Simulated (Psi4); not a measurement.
Cl₂Hg, charge -1, doublet, at a GFN2-xTB geometry (such geometries of metal compounds can be far from the true shape) (a state made from the parent by changing its charge; the spin is typed, not shown lowest) (core potentials on Hg) (a gas-phase anion, which may not be bound at this level).

Here is a job for Psi4.
```
memory 2 GB

molecule mol {
-1 2
Hg   -0.286636    0.035043   -0.285882
Cl    2.459347    0.350231   -1.063916
Cl   -1.110471   -0.515140    2.409243
}

set {
  basis def2-svp
  reference uks
}

energy('wb97x')
print_variables()
```

Give the nuclear repulsion energy at the level WB97X/def2-SVP (Psi4 1.11).

155.5699 Eh

What is the computed number of basis functions (WB97X/def2-SVP)?

68

Give the <S^2> at the level WB97X/def2-SVP.

0.762

What total energy does WB97X/def2-SVP give?

-29217.1178 eV

A gas-phase anion may not be bound at this level; its values then depend on the basis.

These values belong to the state on which the SCF converged, which isn't shown to be the lowest.
